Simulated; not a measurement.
All-electron atom: Ta V in [Xe] 4f14 5d1 (the NIST ground configuration).

Method: scalar-relativistic Kohn-Sham, PW91, spin-polarised, spherical densities, finite nucleus; open shells are filled with parallel spins first (spin-orbit coupling, left out, can overturn this in heavy ions); Fermi nuclear charge, rms radius 5.3507 fm; computed with a radial shooting solver on a logarithmic mesh with Libxc functionals.

Energy parts (hartree):
total: -15600.8640
kinetic: 17135.3898
electron-nucleus: -38415.7613
Hartree: 5994.9801
exchange-correlation: -315.4725

Orbitals (lengths in bohr, moments of r in powers of bohr; r(max) is where P^2 peaks):
orbital  occ.  eigenvalue (hartree)       <r^4>   r(max)      <r>
1s down     1             -2476.724   6.206e-07  0.01168  0.01867
1s up       1             -2476.724   6.206e-07  0.01168  0.01867
2s up       1             -426.8552  0.00009385  0.06686  0.07896
2s down     1             -426.8533  0.00009385  0.06686  0.07896
2p up       3             -374.3668  0.00007324  0.05476  0.07056
2p down     3             -374.3652  0.00007324  0.05476  0.07056
3s up       1             -98.98387    0.003464   0.1887   0.2048
3s down     1             -98.98348    0.003464   0.1887   0.2048
3p up       3             -83.36514    0.003712   0.1865   0.2049
3p down     3             -83.36467    0.003712   0.1865   0.2049
3d up       5             -65.11241    0.002874   0.1519   0.1856
3d down     5             -65.11126    0.002874   0.1519   0.1856
4s up       1             -21.41859     0.08204   0.4289   0.4588
4s down     1             -21.41709     0.08204   0.4289   0.4588
4p up       3             -16.29355      0.1094   0.4495   0.4877
4p down     3             -16.29215      0.1093   0.4495   0.4877
4d up       5              -9.72629      0.1633   0.4614   0.5231
4d down     5              -9.72453      0.1630   0.4614   0.5231
5s up       1              -4.23523       2.613   0.9870    1.092
5s down     1              -4.21500       2.586   0.9855    1.089
5p up       3              -2.97949       4.872    1.118    1.264
5p down     3              -2.95238       4.833    1.115    1.260
4f up       7              -2.46729      0.6269   0.4412   0.6356
4f down     7              -2.46251      0.6132   0.4411   0.6335
5d up       1              -1.53141       19.10    1.458    1.734
5d down     0              -1.49840       19.05    1.453    1.735

The highest occupied level is 5d up at -41.672 eV. For comparison, the ionisation energy in NIST's Atomic Spectra Database is 48.27 eV (semi-empirical). In exact Kohn-Sham theory the highest level is minus the ionisation energy, but local and semilocal functionals leave it too shallow, through self-interaction and a potential that decays too fast; potentials with the right tail come closer. Summed over all electrons, <r^2> = 30.13 bohr^2, which gives a Langevin (diamagnetic) susceptibility term of -23.9 x 10^-6 cm^3/mol. Spin moment in Bohr magnetons: 1.

Timing: the calculation behind this needed 0.35 s of wall time on one thread (processor not recorded).
